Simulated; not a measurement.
A set of 12 reactions (isomerisation), with CCSD(T)/CBS values in kJ/mol:

```tsv
reaction	ΔE
`C[Se]C(O)F` → `COC(F)[SeH]`	44.5
`C=N[SiH2]S` → `N[SiH2]C=S`	40.9
`O=C([SiH3])C(F)F` → `O=CC(F)(F)[SiH3]`	17.6
`C[Se]B[SiH3]` → `B[Se][SiH2]C`	-109.5
`[CH3][Ge]1([OH])[CH2][NH]1` → `C[N](C)[Ge][OH]`	-101.4
`CC(S)BO` → `COB(C)S`	-77.2
`O[Si]1(F)C[SiH2]1` → `F[Si@@H]1O[C@H]1[SiH3]`	95.4
`C1=CCC=C1` → `C=CC1=CC1`	203.4
`C1OCO1` → `CC(=O)O`	-224.5
`N[SiH2][S][AlH2]` → `[NH2][AlH][SiH2]S`	79.9
`C[O][Al]1[CH2][O]1` → `C=[CH][Al]([OH])[OH]`	-264.2
`F/C(=C/Cl)C[SiH3]` → `C[C@]1(Cl)[SiH2][C@@H]1F`	73.7
```

Isolated molecules relaxed with PBE0-D4/def2-TZVP; ΔE leaves out vibrations. CCSD(T)/CBS is the MP2 limit (def2-TZVPP, def2-QZVPP) plus CCSD(T) − MP2 in def2-TZVPP, frozen cores. DFT in def2-TZVPP. B3LYP here is the variant with VWN-RPA as its local correlation; programs differ in this. For Ge, Se outer-core shells are correlated without core-valence functions, which leaves a few kJ/mol of doubt a bond. Scalar relativity is left out up to krypton. One conformer a species, not always the lowest.

Task: Give the mean, mean absolute and largest difference (level minus CCSD(T)/CBS, kJ/mol) for: PBE-D4, PBE0-D4, ωB97X-V, ωB97M-V, B2PLYP, B3LYP, HF/def2-TZVPP, MP2/def2-TZVPP, CCSD/def2-TZVPP, HF/def2-QZVPP, MP2/def2-QZVPP, SCS-MP2/def2-QZVPP, MP2/CBS(def2), CCSD/CBS(def2). (Best estimate.)

Result: The calculation gave: 
```tsv
level	mean	mean absolute	largest
PBE-D4	-0.4	9.3	29.5
PBE0-D4	1.9	6.2	21.9
ωB97X-V	1.6	5.9	21.9
ωB97M-V	-0.4	4.1	-11.4
B2PLYP	-1.9	6.1	-13.3
B3LYP	-3.5	10.3	-26.8
HF/def2-TZVPP	-0.8	12.3	32.0
MP2/def2-TZVPP	1.7	4.1	14.3
CCSD/def2-TZVPP	1.4	3.7	6.8
HF/def2-QZVPP	-0.9	12.4	31.7
MP2/def2-QZVPP	0.9	4.4	10.2
SCS-MP2/def2-QZVPP	0.5	3.3	-10.4
MP2/CBS(def2)	0.3	5.0	11.3
CCSD/CBS(def2)	0.0	1.5	3.1
```

The largest T1 diagnostic in the set is 0.015, for `CC(=O)O` (customary mark 0.02).

CCSD(T)/CBS is a level of theory with its own doubt, and the functionals carry their triple-zeta basis error, so these figures describe this set and don't rank the functionals.

Wall times of runs on species here (8 to 12 atoms): PBE-D4/def2-TZVPP single point (24 runs), 1.1 to 4.1 s each on 2 to 4 threads, plus one NVIDIA H100 GPU for 2 of the runs; B97M-V/def2-TZVPP single point (12 runs), 3.1 to 16 s each on 2 to 4 threads; MP2/def2-QZVPP single point (24 runs), 4.5 to 44 s each on 2 to 4 threads, plus one NVIDIA H100 GPU for 2 of the runs; CCSD(T)/def2-TZVPP single point (24 runs), 7 s to 7.2 min each on 2 to 4 threads, plus one NVIDIA H100 GPU for 2 of the runs. They ran on various AMD EPYC, Arm Neoverse and Intel Xeon processors (where recorded). Some hosts and some GPUs were shared, and the program was a development build.
